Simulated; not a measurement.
Consider the ligand exchange at the Al–O bond: `C[O][Al]([CH3])[SiH3]` + H₂S → `[CH3][Al]([SiH3])[SH]` + CH₃OH.

Isolated molecules relaxed with PBE0-D4/def2-TZVP; ΔE leaves out vibrations. CCSD(T)/CBS adds triple-zeta CCSD(T) − MP2 to the extrapolated MP2 energy (def2 sets, frozen cores). This one scheme is used for every species. Functionals use def2-TZVPP. One conformer a species, not always the lowest.

`C[O][Al]([CH3])[SiH3]`:

Cartesian coordinates in Å:
```
C -2.295 -0.888 -0.179
O -1.333 -0.030 -0.716
Al 0.261 0.378 -0.322
C 1.156 1.677 -1.458
Si 1.286 -0.713 1.631
H -3.195 -0.324 0.088
H -2.580 -1.645 -0.916
H -1.942 -1.407 0.722
H 0.516 1.999 -2.283
H 2.077 1.264 -1.881
H 1.446 2.565 -0.887
H 2.328 -1.698 1.211
H 0.306 -1.454 2.477
H 1.970 0.275 2.515
```

H₂S:

Cartesian coordinates in Å:
```
S 0.421 -0.394 -0.226
H -0.574 -0.508 0.666
H 0.153 0.902 -0.440
```

`[CH3][Al]([SiH3])[SH]`:

Cartesian coordinates in Å:
```
C -0.022 -1.427 -1.219
Al -0.380 -0.162 0.221
Si 0.964 1.835 0.684
S -2.082 -0.460 1.569
H 0.993 -1.829 -1.135
H -0.081 -0.925 -2.190
H -0.719 -2.268 -1.231
H 0.446 2.615 1.842
H 0.994 2.745 -0.498
H 2.380 1.469 0.981
H -2.494 -1.594 0.975
```

CH₃OH:

Cartesian coordinates in Å:
```
C 0.097 -0.199 0.279
O -0.674 0.183 -0.837
H -0.348 -1.112 0.677
H 0.088 0.558 1.072
H 1.139 -0.417 0.013
H -0.301 0.987 -1.204
```

CCSD(T)/CBS gives +16.1 kJ/mol.

**Question.** Another level gave +8.9 kJ/mol. Which?
A. PBE0/def2-TZVPP
B. CAM-B3LYP-D4/def2-TZVPP
C. RPA@PBE/def2-TZVPP
D. r2SCAN-D4/def2-TZVPP

**Answer.** A. PBE0 8.9, RPA@PBE/def2-TZVPP 22.2, r2SCAN-D4 16.4, CAM-B3LYP-D4 26.7 kJ/mol.

Largest T1 diagnostic among the species: 0.013.

Leaving LDA and LC-ωPBE aside and taking each functional with its dispersion term where it has one, the values, not all of them listed here, spread over 17.9 kJ/mol, from HSE06-D4 to CAM-B3LYP-D4. LDA lies +6.2 kJ/mol from PBE without D4. At CCSD(T), def2-SVP lies +10.1 kJ/mol from the extrapolated value and def2-TZVPP +3.3 kJ/mol.

CCSD(T)/CBS has its own doubt, a few kJ/mol and more with outer-core shells, so smaller differences from it don't rank the levels.

Wall-clock times of runs on species here (3 to 14 atoms): CCSD(T)/def2-SVP single point (4 runs), 0.15 to 6 s each on 2 to 4 threads; CAM-B3LYP-D4/def2-TZVPP single point (4 runs), 0.25 to 4.7 s each on 2 to 4 threads; LC-wPBE/def2-TZVPP single point (2 runs), 2.9 to 3.5 s each on 4 threads; r2SCAN-D4/def2-TZVPP single point (4 runs), 0.45 to 6 s each on 2 to 4 threads; PBE0-D4/def2-TZVP relaxation (4 runs), 0.6 s to 2.7 min each on 2 to 4 threads; PBE0-D4/def2-TZVP vibrational analysis (4 runs), 2.9 s to 3.8 min each on 2 to 4 threads. They ran on Arm Neoverse V1 or Intel Xeon Platinum 8259CL (where recorded). Some hosts were shared with other jobs. The program was a development build.
